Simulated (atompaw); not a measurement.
Scattering properties, PAW (atompaw) potential for vanadium

```
Element                 : vanadium (V)
Generator               : atompaw 4.2.0.5
Type                    : PAW
Functional              : PBE
Relativity              : scalar-relativistic
Frozen core             : [Ne]
Valence charge          : 13
Reference configuration : 3s2 3p6 3d3 4s2 4p0
Partial waves           : 3s (bound): rc 1.35 bohr; 4s (bound): rc 1.65 bohr; 3p (bound): rc 1.50 bohr; 4p (bound, empty): rc 2.50 bohr; 3d (bound): rc 2.50 bohr; 3d channel at 1 Ry: rc 2.50 bohr
Local potential         : bessel scheme, radius 1.95 bohr
Core correction         : smooth core density matched at 2.35 bohr
Augmentation charge     : sinc compensation charge, radius 2.35 bohr; PAW radius 2.50 bohr; waves and projectors: custom polynom2 7 10 vanderbiltortho
```

The phase is arctan(r·u′/u) with u = r·R(r), unwrapped; energies in Ry, scanned from -7 to 5 Ry. A pole is an energy at which the radial function vanishes at the test radius. The pseudo phase is shifted by a multiple of π to meet the all-electron one at the reference energy, and phase errors are pseudo minus all-electron; the curves can meet again beyond the range given. Levels narrower than the energy grid can be missing from the lists of poles.

```json
{"channel": "s", "radius (bohr)": "2.51", "reference energy (Ry)": "-0.35", "poles, all-electron": "-5.13, 2.44", "poles, pseudo": "-5.13, 2.42", "unbroken range about the reference energy with phases within 0.05 rad": "the whole range", "phase error 1 Ry above the reference energy (rad)": "-0.001"}
{"channel": "p", "radius (bohr)": "2.51", "reference energy (Ry)": "-0.11", "poles, all-electron": "-3.18, 3.41", "poles, pseudo": "-3.18, 3.50", "unbroken range about the reference energy with phases within 0.05 rad": "the whole range", "phase error 1 Ry above the reference energy (rad)": "+0.003"}
{"channel": "d", "radius (bohr)": "2.51", "reference energy (Ry)": "-0.38", "poles, all-electron": "-0.12, 4.88", "poles, pseudo": "-0.12", "unbroken range about the reference energy with phases within 0.05 rad": "below 1.8", "phase error 1 Ry above the reference energy (rad)": "+0.001"}
```

Phases in the p channel:

```json
{"E (Ry)": "-7.00", "all-electron": "1.412", "pseudo": "1.412"}
{"E (Ry)": "-6.52", "all-electron": "1.405", "pseudo": "1.405"}
{"E (Ry)": "-6.04", "all-electron": "1.398", "pseudo": "1.398"}
{"E (Ry)": "-5.56", "all-electron": "1.389", "pseudo": "1.389"}
{"E (Ry)": "-5.08", "all-electron": "1.378", "pseudo": "1.378"}
{"E (Ry)": "-4.60", "all-electron": "1.363", "pseudo": "1.363"}
{"E (Ry)": "-4.12", "all-electron": "1.342", "pseudo": "1.342"}
{"E (Ry)": "-3.64", "all-electron": "1.291", "pseudo": "1.291"}
{"E (Ry)": "-3.16", "all-electron": "-1.615", "pseudo": "-1.615"}
{"E (Ry)": "-2.68", "all-electron": "-1.785", "pseudo": "-1.785"}
{"E (Ry)": "-2.20", "all-electron": "-1.829", "pseudo": "-1.829"}
{"E (Ry)": "-1.72", "all-electron": "-1.873", "pseudo": "-1.873"}
{"E (Ry)": "-1.24", "all-electron": "-1.931", "pseudo": "-1.931"}
{"E (Ry)": "-0.76", "all-electron": "-2.021", "pseudo": "-2.021"}
{"E (Ry)": "-0.28", "all-electron": "-2.187", "pseudo": "-2.187"}
{"E (Ry)": "0.20", "all-electron": "-2.565", "pseudo": "-2.565"}
{"E (Ry)": "0.68", "all-electron": "-3.418", "pseudo": "-3.416"}
{"E (Ry)": "1.16", "all-electron": "-4.123", "pseudo": "-4.120"}
{"E (Ry)": "1.64", "all-electron": "-4.410", "pseudo": "-4.407"}
{"E (Ry)": "2.12", "all-electron": "-4.547", "pseudo": "-4.542"}
{"E (Ry)": "2.60", "all-electron": "-4.627", "pseudo": "-4.622"}
{"E (Ry)": "3.08", "all-electron": "-4.682", "pseudo": "-4.676"}
{"E (Ry)": "3.56", "all-electron": "-4.725", "pseudo": "-4.717"}
{"E (Ry)": "4.04", "all-electron": "-4.763", "pseudo": "-4.752"}
{"E (Ry)": "4.52", "all-electron": "-4.799", "pseudo": "-4.784"}
{"E (Ry)": "5.00", "all-electron": "-4.839", "pseudo": "-4.816"}
```

Time and hardware: the atompaw run behind this took 6.4 s on one thread (processor not recorded).
